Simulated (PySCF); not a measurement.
`O=[N+]([O-])C1=CC=CO1`. Theory: PySCF 2.14.0, PBE0-D3(BJ)/def2-SVP geometry optimisation, gas phase.

```
atom  x, y, z in Å
O1     2.5465   -0.9792   -0.7534
N2     2.0259   -0.0588   -0.1669
O3     2.5923    0.8765    0.3600
C4     0.5977   -0.0513   -0.0724
C5    -0.2427    0.8368    0.5353
C6    -1.5472    0.3198    0.3002
C7    -1.3728   -0.8272   -0.4259
O8    -0.0689   -1.0544   -0.6529
H9     0.0583    1.7314    1.0728
H10   -2.4948    0.7421    0.6268
H11   -2.0629   -1.5593   -0.8370
```

**Question.** What is the longest distance between nuclei?

**Answer.** O1···H10, 5.50 Å; the next longest distance is 5.39 Å.

**Question.** Work out the bond lengths N2–O3, C4–C5, C4–O8, C5–C6, C5–H9, C6–C7, C7–O8, C7–H11 in Å.

**Answer.** For N2–O3 the difference vector is (0.5664, 0.9353, 0.5269) Å, of length 1.2138 Å. N2–O3 1.214; C4–C5 1.365; C4–O8 1.337; C5–C6 1.423; C5–H9 1.086; C6–C7 1.369; C7–O8 1.343; C7–H11 1.087 Å.

**Question.** Give the dihedral angles O1–N2–C4–O8, O3–N2–C4–O8, C5–C6–C7–H11, H10–C6–C7–O8, C6–C7–O8–C4.

**Answer.** O1–N2–C4–O8 -1° (synperiplanar); O3–N2–C4–O8 179° (antiperiplanar); C5–C6–C7–H11 180° (antiperiplanar); H10–C6–C7–O8 180° (antiperiplanar); C6–C7–O8–C4 0° (synperiplanar). Dihedral signs follow IUPAC: positive where, seen along the central bond, the front bond turns clockwise onto the rear one.

**Question.** What is the repulsion energy of the bare nuclei, Σ ZA·ZB/RAB?

**Answer.** 360.91 Eh over 55 pairs, with full nuclear charges and distances in bohr; the largest single term is 24.51 Eh (O1 with N2).

**Question.** What are the angles O1–N2–C4, O1–N2–O3, C5–C4–O8, C4–C5–H9, C5–C6–C7, C5–C6–H10, C6–C7–H11, C4–O8–C7?

**Answer.** From the scalar product of the two bond vectors; for O1–N2–C4 it is -0.8058 Å² over 1.2092 × 1.4313 Å², cos θ = -0.4656. O1–N2–C4 117.7°; O1–N2–O3 126.6°; C5–C4–O8 112.0°; C4–C5–H9 125.8°; C5–C6–C7 106.0°; C5–C6–H10 127.5°; C6–C7–H11 133.2°; C4–O8–C7 106.5°.

**Question.** How far apart are these pairs, which share no bond: O1···C7, O1···H9, N2···H10, O3···C7, C4···C7?

**Answer.** O1···C7 3.936 Å (4 bonds apart); O1···H9 4.108 Å (4 bonds apart); N2···H10 4.659 Å (4 bonds apart); O3···C7 4.387 Å (4 bonds apart); C4···C7 2.147 Å (2 bonds apart).

**Question.** Write the matrix of distances between heavy atoms (Å, lower triangle).

**Answer.** 
```
O1    0.000
N2    1.209  0.000
O3    2.165  1.214  0.000
C4    2.263  1.431  2.242  0.000
C5    3.569  2.538  2.841  1.365  0.000
C6    4.422  3.623  4.177  2.208  1.423  0.000
C7    3.936  3.494  4.387  2.147  2.229  1.369  0.000
O8    2.618  2.370  3.440  1.337  2.240  2.232  1.343  0.000
```

Stationary, but not proved a minimum.

Run time: the PBE0-D3(BJ)/def2-SVP geometry optimisation behind this (11 atoms in its input) took 66 s (wall time) on one thread of Arm Neoverse V2, with a peak memory of 0.53 GiB. The host was shared with other jobs, which can slow a run.
